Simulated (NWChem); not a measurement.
```tsv
	SMILES	formula	geometry optimised at
A	C=CO[SiH3]	C2H6OSi	PBE0/def2-SVP
B	CNB(F)F	CH4BF2N	B3LYP/6-31G* (spherical d)
C	[Sb]#[Sb]	Sb2	PBE0/def2-SVP
D	[Cl][Cr](=[O])([Cl])=[O]	CrO2Cl2	PBE0/def2-SVP
```

**Question.** Rank by dipole moment, lowest first, as NWChem gives it at PBE0/def2-SVP; def2 core potentials past Kr. Flexible species stand in one conformer each, which need not be the lowest.

**Answer.** C (0.00 D), D (0.56 D), A (1.17 D), B (2.82 D)
